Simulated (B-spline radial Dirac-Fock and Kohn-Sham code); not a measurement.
**Radiative decay of the 1s hole in Fr⁺**

System: Fr⁺ in the configuration [Xe] 4f14 5d10 6s2 6p6, inside a Watson sphere of charge -1 and radius 1.8 Å (a model of the Madelung potential; inside it an electron's potential energy is raised by 8.0 eV).

These are calculated numbers from a radial B-spline solver; the model is a relativistic independent-particle model: LDA orbitals of the hole state, radiative multipoles to third order, Auger rates from the Coulomb interaction with a continuum orbital, Dirac-Fock energies.

| line | multipole | energy (eV) | rate (s⁻¹) | share (%) |
| --- | --- | --- | --- | --- |
| K-L1 | M1 | 82484.0 | 8.35e+13 | 0.0758 |
| Kα2 (K-L2) | E1 | 83223.7 | 3.26e+16 | 29.6 |
| Kα1 (K-L3) | E1 | 86099.0 | 5.36e+16 | 48.7 |
| K-M1 | M1 | 96469.7 | 2.66e+13 | 0.0241 |
| Kβ3 (K-M2) | E1 | 96802.0 | 5.99e+15 | 5.44 |
| Kβ1 (K-M3) | E1 | 97460.7 | 1.18e+16 | 10.7 |
| Kβ5'' (K-M4) | E2 | 97992.4 | 1.89e+14 | 0.171 |
| Kβ5' (K-M5) | E2 | 98127.5 | 2.22e+14 | 0.202 |
| Kβ2'' (K-N2) | E1 | 100114.9 | 1.47e+15 | 1.33 |
| Kβ2' (K-N3) | E1 | 100282.9 | 2.94e+15 | 2.67 |
| K-N4 | E2 | 100521.0 | 5.29e+13 | 0.0481 |
| K-N5 | E2 | 100552.2 | 6.23e+13 | 0.0566 |
| K-O2 | E1 | 100943.5 | 3.24e+14 | 0.294 |
| K-O3 | E1 | 100979.1 | 6.42e+14 | 0.584 |
| K-P2 | E1 | 101111.8 | 4.95e+13 | 0.0450 |
| K-P3 | E1 | 101116.8 | 9.22e+13 | 0.0838 |

The listed lines hold 100.0 % of the radiative rate. The radiative width is 72.5 eV in the length form and 74.1 eV in the velocity form; the two differ because the transition energies are not eigenvalue differences of the potential that gave the orbitals. Kα2/Kα1 is 0.608 and Kβ/Kα is 0.277.
